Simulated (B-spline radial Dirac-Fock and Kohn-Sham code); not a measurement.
# Np³⁰⁺: scattering cross sections and density moments

System: Np³⁰⁺ in the configuration [Kr] 4d10 4f14 5s2 5p1.

The run's input, task.json:

```json
{"items": [{
  "Z": 93,
  "q": 30,
  "cfg": [[1, 0, 2], [2, 0, 2], [2, 1, 6], [3, 0, 2], [3, 1, 6], [3, 2, 10], [4, 0, 2], [4, 1, 6], [4, 2, 10], [4, 3, 14], [5, 0, 2], [5, 1, 1]],
  "A": 237,
  "rrms": 5.7436,
  "do": ["scatter"],
  "s": [0.0, 0.05, 0.1, 0.15, 0.2, 0.25, 0.3, 0.35, 0.4, 0.45, 0.5, 0.6, 0.7, 0.8, 0.9, 1.0, 1.1, 1.2, 1.4, 1.6, 1.8, 2.0, 2.5, 3.0, 3.5, 4.0, 5.0, 6.0],
  "pz": [0, 0.1, 0.14, 0.21, 0.29, 0.42, 0.6, 0.86, 1.2, 1.8, 2.5, 3.6, 5.2, 7.4, 11.0, 15.0, 22.0, 31.0, 45.0, 64.0, 92.0],
  "hv_scatter": [1000, 2000, 5000, 10000, 17479.3, 30000, 50000, 200000]
}]}
```

Run with: `python xray_run.py task.json out`

Calculated with an atomic code on a B-spline grid, using Dirac-Fock densities.

```
Sum of ⟨r⟩                          : 15.61 bohr
Sum of ⟨r²⟩                         : 5.896 bohr²
Sum of ⟨1/r⟩                        : 769.78 per bohr
Langevin diamagnetic susceptibility : -4.67 × 10⁻⁶ cm³/mol
Lamb shielding (α²/3)Σ⟨1/r⟩         : 13660 ppm
```

Coherent scattering is the Thomson cross section weighted by f₀², without anomalous dispersion; incoherent scattering is Klein-Nishina weighted by S. The Lamb formula is the non-relativistic shielding expression. Electron correlation is left out. A dash stands where the photon energy is too low for the approximation behind that column; near and below the binding energies the other columns are rough too.

| hν (keV) | coherent (b) | incoherent (b) | incoherent per electron (b) |
| --- | --- | --- | --- |
| 1 | 2629 | – | – |
| 2 | 2594 | – | – |
| 5 | 2373 | 1.732 | 0.0275 |
| 10 | 1822 | 4.996 | 0.0793 |
| 17.4793 | 1133 | 9.500 | 0.151 |
| 30 | 589.9 | 14.98 | 0.238 |
| 50 | 292.0 | 20.01 | 0.318 |
| 200 | 29.38 | 22.52 | 0.357 |
